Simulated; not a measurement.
Geometry optimisation, RKS B3LYP-D4/STO-3G.

The input (input.yaml):

```yaml
crystal:
  periodic: [false, false, false]
  atoms:
    - { symbol: Al, position_ang: [-1.276491, 1.119604, -1.158768] }
    - { symbol: O, position_ang: [-0.323286, -0.819401, 1.14612] }
    - { symbol: C, position_ang: [0.659721, -1.855784, 0.817593] }
    - { symbol: H, position_ang: [-1.107226, 0.172072, -2.306154] }
    - { symbol: H, position_ang: [-2.57034, 1.546048, -0.537317] }
    - { symbol: H, position_ang: [0.2322, 0.018705, 1.081546] }
    - { symbol: "N", position_ang: [0.271169, 1.786513, -0.401386] }
    - { symbol: H, position_ang: [1.124374, -1.719112, -0.186712] }
    - { symbol: H, position_ang: [1.48452, -1.92224, 1.564496] }
    - { symbol: H, position_ang: [0.125718, -2.825421, 0.817081] }
    - { symbol: H, position_ang: [0.231389, 2.683433, 0.133895] }
    - { symbol: H, position_ang: [1.148252, 1.815483, -0.970394] }
basis:
  gaussian: { orbitals: STO-3G }
hamiltonian:
  xc: b3lyp
  dispersion: d4
relax:
  f_tol: 0.03
  max_steps: 50
```

Launched with:

```bash
$ dft run input.yaml --threads 1 --pin off --max-ram 2048MiB --backend cpu --events-out ev --progress --plain --runs-dir out
```

Task: Where does it end, and by what steps?

Result: It converged. Limits of this set-up: minimal basis. After 11 steps the energy has fallen by 2.228 eV; Al1 moved furthest, 0.88 Å. Parted: O2–H6. Joined: Al1–O2, H6–N7.

```
step  energy less start (eV)  largest force component (eV/Å)  accepted
   0                  0.0000                           1.906       yes
   1                 -0.3551                           0.633       yes
   2                 -0.7591                           1.804       yes
   3                 -1.3963                           1.350       yes
   4                 -1.8632                           1.089       yes
   5                 -2.0041                           1.959       yes
   6                 -2.1656                           0.544       yes
   7                 -2.1768                           0.754       yes
   8                 -2.2120                           0.568       yes
   9                 -2.2172                           0.240       yes
  10                 -2.2266                           0.130       yes
  11                 -2.2276                           0.028       yes
```

```xyz
12
Properties=species:S:1:pos:R:3
Al -1.077 0.442 -0.640
O -0.285 -0.350 0.823
C 0.443 -1.590 0.586
H -0.819 -0.302 -1.915
H -2.400 1.045 -0.281
H 0.433 0.686 0.621
N 0.370 1.614 -0.198
H 1.073 -1.569 -0.333
H 1.113 -1.802 1.447
H -0.257 -2.446 0.488
H 0.201 2.558 0.222
H 1.207 1.715 -0.819
```

Whether the end is a true minimum wasn't checked by a vibrational analysis.

The run took 31 s on 1 thread of Arm Neoverse V1, with other jobs on the host, peak memory 0.14 GiB.
